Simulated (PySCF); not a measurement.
Checking a proposed structure

A compound C5H9NOSi gives the data below (simulated from a calculation) and was assigned the structure `Cc1ccoc1N[SiH3]`.

$^{13}$C{$^{1}$H} NMR (computed): δ 124.0 (CH, 2C), 117.8 (CH, 2C), 53.3 (CH3).

$^{1}$H NMR (400 MHz, computed): δ 6.74 (m, 2H), 6.66 (m, 2H), 5.32 (s, 2H), 4.00 (s, 3H).

All values are calculated (PySCF 2.14.0 with density-fitted response routines): geometry: GFN2-xTB, NMR shieldings at PBE0/pcSseg-1/GIAO. Fast rotation and ring inversion assumed for equivalent nuclei, isolated molecule, single conformer, non-relativistic Hamiltonian.

Shifts are taken against calculated references (same method and geometry level): $^{1}$H (σ = 31.72 ppm) and $^{13}$C (σ = 186.93 ppm) vs TMS.

(1) Compare with the shifts computed for the proposed structure, pairing carbons in order of shift.

(2) Which isomer fits?

Results:

(1) Mapped SMILES: `[CH3:1][c:2]1[cH:3][cH:4][o:5][c:6]1[NH:7][SiH3:8]`. Each H is labelled by its parent atom.

| atom | computed for proposal | given list | difference |
| --- | --- | --- | --- |
| C6 | 157.5 | 124.0 | +33.5 |
| C4 | 136.0 | 124.0 | +12.0 |
| C3 | 120.9 | 117.8 | +3.1 |
| C2 | 95.3 | 117.8 | -22.5 |
| C1 | 11.0 | 53.3 | -42.3 |

The rms difference is 26.7 ppm and the largest -42.3 ppm at C1 (methyl carbon on an aromatic ring). The proposal also would give 5 carbon signals, not 3. The carbon types in order of shift don't match either: C, CH, CH, C, CH3 for the proposal against CH, CH, CH, CH, CH3 in the data. The proposal doesn't fit.

(2) SMILES CO[SiH2]n1cccc1.

1. Carbon types of the structure: 4 × CH, 1 × CH3, leaving 2 H on heteroatoms.
2. δC 124.0: aromatic CH next to a ring nitrogen.
3. δC 117.8: aromatic CH.
4. δH 6.66: hydrogen on an aromatic CH; aromatic region.
5. δH 4.00: hydrogen on a methyl carbon bonded to O; its carbon carries O, an electronegative neighbour.

The shifts were computed for this structure.

Shifts are as computed. Against solution values, carbons near 30 ppm lie about +3 ppm off and those near 130 ppm about +5 ppm. Of 1309 compounds with measured shifts, 239 miss one by over three times the rms of a fit or turn the order of signals round; such compounds aren't used in these exercises. Multiplicities follow the n + 1 count of equivalent neighbours, as no J values were calculated; m marks all less simple cases, F and P coupling included.

Cost: of two timed runs behind this (PBE0/pcSseg-1 NMR shielding; inputs of 17 atoms), the shorter needed 54 s of wall time and the longer 55 s, on one thread of Arm Neoverse N1. The hosts were shared, so the times are rough.
